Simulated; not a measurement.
Problem. Spin polarisation of the 5d2 shell in La+. Start: [Xe] 5d(up 1, down 1); electrons of 5d are moved from spin down to spin up, other shells keep equal spins. Calculated with a radial shooting solver on a logarithmic mesh with Libxc functionals: scalar-relativistic Kohn-Sham, r2SCAN, spin-polarised, spherical densities, finite nucleus; meta-GGA in the generalised Kohn-Sham scheme; Fermi nuclear charge, rms radius of each element as measured or else 0.836 A^(1/3) + 0.57 fm. Estimate the energy gained and the exchange splitting at a moment of 2 Bohr magnetons.

Solution. At moment 2 the spin-polarisation energy is -0.840 eV and the 5d exchange splitting 2.012 eV, that is 1.006 eV per Bohr magneton; E = -I m^2/4 would give I = 0.840 eV.

Time and hardware: of two timed runs behind this, the shorter took 0.24 s of wall time and the longer 0.25 s, on one thread (processor not recorded).
